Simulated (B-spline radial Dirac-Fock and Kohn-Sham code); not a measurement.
U⁵⁷⁺: scattering cross sections and density moments

System: U⁵⁷⁺, [Ar] 3d10 4s2 4p5.

The run's input, task.json:

```json
{"items": [{
  "Z": 92,
  "q": 57,
  "cfg": [[1, 0, 2], [2, 0, 2], [2, 1, 6], [3, 0, 2], [3, 1, 6], [3, 2, 10], [4, 0, 2], [4, 1, 5]],
  "A": 238,
  "rrms": 5.8571,
  "do": ["scatter"],
  "s": [0.0, 0.05, 0.1, 0.15, 0.2, 0.25, 0.3, 0.35, 0.4, 0.45, 0.5, 0.6, 0.7, 0.8, 0.9, 1.0, 1.1, 1.2, 1.4, 1.6, 1.8, 2.0, 2.5, 3.0, 3.5, 4.0, 5.0, 6.0],
  "pz": [0, 0.1, 0.2, 0.3, 0.4, 0.5, 0.6, 0.8, 1.0, 1.2, 1.4, 1.6, 1.8, 2.0, 2.5, 3.0, 4.0, 5.0, 7.0, 10.0, 15.0, 20.0, 30.0, 40.0, 60.0, 100.0],
  "hv_scatter": [5000, 10000, 20000, 30000, 50000, 100000, 200000, 1000000]
}]}
```

Launch: `python xray_run.py task.json out`

The computed values come from a radial finite-basis atomic code: Dirac-Fock orbitals of the configuration average with a finite nucleus.

```
Sum of ⟨r⟩                          : 5.068 bohr
Sum of ⟨r²⟩                         : 1.148 bohr²
Sum of ⟨1/r⟩                        : 666.42 per bohr
Langevin diamagnetic susceptibility : -0.909 × 10⁻⁶ cm³/mol
Lamb shielding (α²/3)Σ⟨1/r⟩         : 11830 ppm
```

Coherent scattering is the Thomson cross section weighted by f₀², without anomalous dispersion; incoherent scattering is Klein-Nishina weighted by S. The Lamb formula is the non-relativistic shielding expression. Electron correlation is left out. A dash stands where the photon energy is too low for the approximation behind that column; near and below the binding energies the other columns are rough too.

```
hν (keV)  coherent (b)  incoherent (b)  incoherent per electron (b)
       5         784.1               –                            –
      10         704.4               –                            –
      20         506.2           3.967                        0.113
      30         356.4           6.003                        0.172
      50         195.8           8.614                        0.246
     100         71.57           11.29                        0.322
     200         22.72           11.65                        0.333
    1000         1.181           7.184                        0.205
```

Incoherent scattering overtakes coherent scattering between 200 and 1000 keV.
